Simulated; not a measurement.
**Abstraction of H: SiH2(CH3)Cl + C3H5Te → SiH2(CH2)Cl + C3H6Te**

Species: SiH2(CH3)Cl ((chlorosilyl)methane), singlet; C3H5Te `C=CC[Te]`, doublet; SiH2(CH2)Cl, doublet; C3H6Te `C=CC[TeH]`, singlet. A radical takes H: the energy is the difference in strength between the C–H bond broken and the Te–H bond made.

Shapes, held fixed at every level: PBE0-D4/def2-TZVP. Flexible molecules stand in one conformer, not always the lowest. Programs: an electronic-structure code. The zero-point and thermal change to 298 K, harmonic and unscaled (PBE0-D4/def2-TZVP), is -14.8 kJ/mol.

(1) Estimate ΔH(298 K) of this reaction.

Results:

(1) The highest level, CCSD(T)/def2-TZVPP, gives ΔH(298 K) = +132.7 kJ/mol; the levels span +121.7 to +141.7. The column of differences is taken from that level and isn't an error. No measured value is set beside it here. Open shells run unrestricted. For atoms past krypton def2 sets carry core potentials with scalar relativity. Outer-core shells of Te are correlated, in sets that cover them unevenly. Core time is wall time times threads, on shared x86 and Arm servers, and rough.

| level | kind | ΔH(298 K) (kJ/mol) | less CCSD(T)/def2-TZVPP | core time (sum over the molecules) |
| --- | --- | --- | --- | --- |
| HF/def2-SVP | Hartree–Fock | +127.5 | -5.2 | – |
| HF/def2-TZVPP | Hartree–Fock | +121.7 | -11.0 | – |
| B3LYP-D4/def2-TZVPP | global hybrid | +130.5 | -2.2 | 71 s |
| BHLYP-D4/def2-TZVPP | global hybrid | +131.4 | -1.3 | 52 s |
| wB97M-V/def2-TZVPP | range-separated hybrid | +141.7 | +9.0 | 2.8 min |
| B2PLYP/def2-TZVPP | double hybrid | +134.2 | +1.5 | 72 s |
| CCSD(T)/def2-TZVPP | coupled cluster or CI | +132.7 | 0.0 | 30 min |

Cost: 28 timed runs behind this (inputs of 7 to 10 atoms) needed 1.2 s to 7.6 min of wall time each (median 9.8 s), on 2 to 4 threads of Arm Neoverse V2 (where recorded). Of these: CCSD(T)/def2-SVP single point (4 runs), 1.2 to 20 s each; PBE0-D4/def2-TZVP vibrational analysis (4 runs), 49 s to 2.5 min each. The times give a sense of scale, and aren't a controlled comparison. Some hosts were shared, and the program was a development build.
